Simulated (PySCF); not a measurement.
Isomers of C5H7FSi2. Computed with PySCF 2.14.0, density-fitted response routines, TDDFT CAM-B3LYP/def2-SVPD, vertical, gas phase, core orbitals frozen in the response. Geometries: GFN2-xTB; one conformer of each isolated species. Triplets are in the Tamm–Dancoff approximation.

A. `FCC#C[SiH2]C#C[SiH3]`
B. `C#C[SiH2][SiH2]C#CCF`
C. `C#C[C@@H]1[SiH2][SiH2]C=C1F`
D. `CC#C[SiH2]C#C[SiH2]F`

Lowest singlet levels (six at most, fewer where fewer were computed) with oscillator strengths:

1. 5.44 eV (f 0.001); 5.81 eV (f 0.010); 5.93 eV (f 0.001); 6.01 eV (f 0.000); 6.23 eV (f 0.006); 6.28 eV (f 0.000); T1 4.63 eV
2. 5.60 eV (f 0.001); 5.64 eV (f 0.000); 5.88 eV (f 0.003); 5.89 eV (f 0.000); 6.20 eV (f 0.017); 6.55 eV (f 0.001); T1 4.69 eV
3. 5.62 eV (f 0.000); 6.07 eV (f 0.000); 6.10 eV (f 0.062); 6.31 eV (f 0.002); 6.33 eV (f 0.008); 6.42 eV (f 0.001); T1 4.89 eV
4. 6.19 eV (f 0.010); 6.43 eV (f 0.037); 6.56 eV (f 0.042); 6.66 eV (f 0.003); 6.73 eV (f 0.003); 6.87 eV (f 0.077); T1 4.36 eV

Question: Which spectrum belongs to which structure?

Answer: 1 = D, 2 = A, 3 = B, 4 = C.
- A: S1 at 5.60 eV, HOMO→LUMO (48%), HOMO→LUMO+2 (17%), HOMO-2→LUMO (15%); Löwdin shares by element: HOMO carbon 70% or more (atoms not listed hold the other 30%); LUMO carbon 44% or more, silicon 14% or more (atoms not listed hold the other 42%); HOMO -9.46 and LUMO 0.20 eV; point group Cs, 2 of its 6 listed states under f = 0.0005.
- B: S1 at 5.62 eV, HOMO-1→LUMO (81%); Löwdin shares by element: HOMO carbon 61% or more (atoms not listed hold the other 39%); LUMO carbon 38% or more, silicon 24% (atoms not listed hold the other 38%); HOMO -9.21 and LUMO 0.32 eV; point group Cs, 2 of its 6 listed states under f = 0.0005.
- C: S1 at 6.19 eV, HOMO→LUMO (42%), HOMO-1→LUMO (8%); Löwdin shares by element: HOMO carbon 68% or more, silicon 11% or more (atoms not listed hold the other 21%); LUMO silicon 41%, carbon 21% or more (atoms not listed hold the other 38%); HOMO -8.87 and LUMO 0.48 eV.
- D: S1 at 5.44 eV, HOMO-2→LUMO (80%); Löwdin shares by element: HOMO carbon 79% or more, silicon 7% or more; LUMO carbon 45% or more, silicon 32% (atoms not listed hold the other 24%); HOMO -9.23 and LUMO -0.05 eV.
A and B have S1 within 0.02 eV of each other; their strongest listed levels stand at 6.20 eV (f 0.017) and 6.10 eV (f 0.062).

Time and hardware: 4 timed runs behind this (TDDFT CAM-B3LYP/def2-SVPD; inputs of 15 atoms) needed 50 s to 1.9 min of wall time each, on one thread of Arm Neoverse N1 or Arm Neoverse V2. The hosts were shared, so the times are rough.
